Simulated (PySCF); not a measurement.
**Finite-field polarisability of F⁻ (fluorine, charge -1)**

[Ne], closed-shell 1S. Computed with PySCF 2.14 in def2-QZVPPD (8s5p4d2f1g, 66 functions), with no relativity, point nucleus. Frozen: 1s2. Energy changes in a uniform field (μhartree):

```
axis  F (au)        HF       MP2      CCSD   CCSD(T)
   x  0.0048  -101.789  -135.828  -124.882  -133.571
   x  0.0096  -407.480  -543.902  -500.045  -534.906
```

**Question.** Derive α along x at CCSD(T) from the two fields.

**Answer.** With ΔE = −αF²/2 − γF⁴/24, α = −(16 ΔE(F) − ΔE(2F))/(6F²) = 11.59 bohr³.

**Question.** And the mean polarisability at each level?

**Answer.** HF 8.834, MP2 11.79, CCSD 10.84, CCSD(T) 11.59 bohr³.

The polarisability of an anion needs two sets of diffuse s and p functions; this basis lacks them, so these values show the method and not the converged property.
